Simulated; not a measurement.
Effect of the nuclear size on the nobelium ion No2+, [Rn] 5f14. Calculated with a radial shooting solver on a logarithmic mesh with Libxc functionals: Dirac Kohn-Sham, exchange-only LDA, spin-unpolarised, spherical densities, finite nucleus; Fermi nuclear charge, rms radius 5.9 fm. The rms radius is varied about that value; shifts are against it.

rms radius (fm)	total energy shift (eV)	density at nucleus (e/bohr^3)	1s1/2 shift (meV)	2s1/2 shift (meV)	5p1/2 shift (meV)	6s1/2 shift (meV)	6p1/2 shift (meV)	5f7/2 shift (meV)	7s1/2 (empty) shift (meV)
5.2972	-187	1.56e+07	-69700	-13200	-28.3	-49.5	-4.69	2.67	-6.16
5.3739	-163	1.544e+07	-60900	-11500	-24.7	-43.3	-4.10	2.34	-5.39
5.8989	0	1.443e+07	0.000	0.000	0.000	0.000	0.000	0.000	0.000
6.2646	116	1.381e+07	43400	8170	17.7	30.8	2.93	-1.66	3.83
6.8014	290	1.3e+07	108000	20400	44.2	76.7	7.33	-4.16	9.56

Slopes of the eigenvalues against <r^2> in GHz/fm^2, as finite differences over the two radii next to the reference (eigenvalue slopes, not the field-shift constants of lines): 1s1/2 2430000, 2s1/2 459000, 5p1/2 989, 6s1/2 1730, 6p1/2 164, 5f7/2 -93.3, 7s1/2 (empty) 215.

Run times: 5 timed runs behind this took 0.22 s of wall time each, on one thread (processor not recorded).
